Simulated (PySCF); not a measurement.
C5H5Ga (SMILES [Ga+].c1cc[cH-]c1), singlet, geometry from GFN2-xTB (such geometries of metal compounds can be far from the true shape); M062X/3-21G in PySCF.

The PySCF input:
```python
from pyscf import gto, scf, dft

mol = gto.M(
    atom='''
Ga    0.820468    0.078348   -0.843935
C    -0.226645   -1.091313    1.117970
C    -1.236943   -0.969814    0.147044
C    -1.527804    0.397400   -0.008801
C    -0.697268    1.120886    0.865807
C     0.106893    0.200811    1.562190
H     0.140499   -2.016411    1.534578
H    -1.776663   -1.785852   -0.307871
H    -2.328606    0.808601   -0.603606
H    -0.752564    2.181502    1.056068
H     0.773428    0.435549    2.377539
''',
    basis='3-21g',
    charge=0,
    spin=0,
    verbose=3,
)

mf = dft.RKS(mol)
mf.xc = 'm062x'
mf.kernel()
mf.analyze()
```

### Question
Write the output that PySCF gives for this input, abridged.

### Answer

```
converged SCF energy = -2107.83303443236
**** MO energy ****
MO #1   energy= -372.323691663673  occ= 2
MO #2   energy= -46.3463758600371  occ= 2
MO #3   energy= -41.0135168690245  occ= 2
MO #4   energy= -41.0129016229551  occ= 2
MO #5   energy= -41.0129015948909  occ= 2
MO #6   energy= -10.492743603045   occ= 2
MO #7   energy= -10.4927351777691  occ= 2
MO #8   energy= -10.4920515863397  occ= 2
MO #9   energy= -10.4920484089733  occ= 2
MO #10  energy= -10.4914597178589  occ= 2
MO #11  energy= -5.63649310000421  occ= 2
MO #12  energy= -3.88474081826742  occ= 2
MO #13  energy= -3.88380272036217  occ= 2
MO #14  energy= -3.88380248514676  occ= 2
MO #15  energy= -0.997132399965443 occ= 2
MO #16  energy= -0.823185527099651 occ= 2
MO #17  energy= -0.823182832573685 occ= 2
MO #18  energy= -0.814714361324807 occ= 2
MO #19  energy= -0.813246345983087 occ= 2
MO #20  energy= -0.813245791400783 occ= 2
MO #21  energy= -0.792192688775973 occ= 2
MO #22  energy= -0.792184189314772 occ= 2
MO #23  energy= -0.615727415492026 occ= 2
MO #24  energy= -0.615720845706962 occ= 2
MO #25  energy= -0.604224472318234 occ= 2
MO #26  energy= -0.499028234670154 occ= 2
MO #27  energy= -0.460784240138833 occ= 2
MO #28  energy= -0.4607695386211   occ= 2
MO #29  energy= -0.437129716849444 occ= 2
MO #30  energy= -0.437124514844341 occ= 2
MO #31  energy= -0.292446523788333 occ= 2
MO #32  energy= -0.284989640605402 occ= 2
MO #33  energy= -0.284987780364412 occ= 2
MO #34  energy= 0.0158801126671346 occ= 0
MO #35  energy= 0.0158895165091979 occ= 0
MO #36  energy= 0.0629589216285549 occ= 0
MO #37  energy= 0.109073821845503  occ= 0
MO #38  energy= 0.109079005946174  occ= 0
MO #39  energy= 0.161729176513052  occ= 0
MO #40  energy= 0.216350022994062  occ= 0
MO #41  energy= 0.218982392839765  occ= 0
 ** Mulliken atomic charges  **
charge of    0Ga =      0.17656
charge of    1C =     -0.15507
charge of    2C =     -0.15509
charge of    3C =     -0.15509
charge of    4C =     -0.15509
charge of    5C =     -0.15506
charge of    6H =      0.11978
charge of    7H =      0.11978
charge of    8H =      0.11978
charge of    9H =      0.11976
charge of   10H =      0.11976
Dipole moment(X, Y, Z, Debye):  0.30154,  0.02852, -0.31032
```
